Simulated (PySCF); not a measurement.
Species: AsB2H5.
SMILES: `B[AsH]B`

The closed-shell ground state was solved at several levels (PySCF, density fitting, gas phase). Geometry: GFN2-xTB, one conformer, isolated molecule. The calculation is non-relativistic and has no spin–orbit coupling, an omission that weighs most on arsenic.

| level | basis functions | total energy (Eh) | HOMO (eV) | LUMO (eV) | gap (eV) | dipole (D) |
| --- | --- | --- | --- | --- | --- | --- |
| B3LYP/def2-SVPD | 118 | -2288.2703 | -7.60 | -2.42 | 5.18 | 0.37 |
| B3LYP/pcJ-1 (pcSseg-1 on As) | 145 | -2288.3621 | -7.63 | -2.41 | 5.22 | 0.35 |

(1) Estimate the row for PBE0/pcSseg-1, a basis of 100 functions; the other rows only guide the guess.

(2) Over all these levels, which gives the widest orbital gap and which the narrowest?

(3) How far do the dipole and the HOMO energy spread over the levels?

Results:

(1) Total energy -2287.9347 Eh, HOMO -7.85 eV, LUMO -2.24 eV, gap 5.61 eV, dipole 0.38 D.

(2) PBE0/pcSseg-1 (global hybrid, 25 % exact exchange) has the widest, 5.61 eV, and B3LYP/def2-SVPD (global hybrid, 20 % exact exchange) the narrowest, 5.18 eV. Functional and basis both differ between the two, so the spread mixes both effects.

(3) The dipole runs from 0.35 to 0.38 D (mean 0.36 D) and the HOMO from -7.85 to -7.60 eV.

Cost: 3 timed runs behind this (inputs of 8 atoms) needed 16 to 30 s of wall time each, on one thread of Arm Neoverse N1. For example: PBE0/pcSseg-1 NMR shielding, 16 s; TDDFT B3LYP/def2-SVPD, 18 s. Each time covers all that its run computed. The hosts were shared with other jobs, which can slow a run.
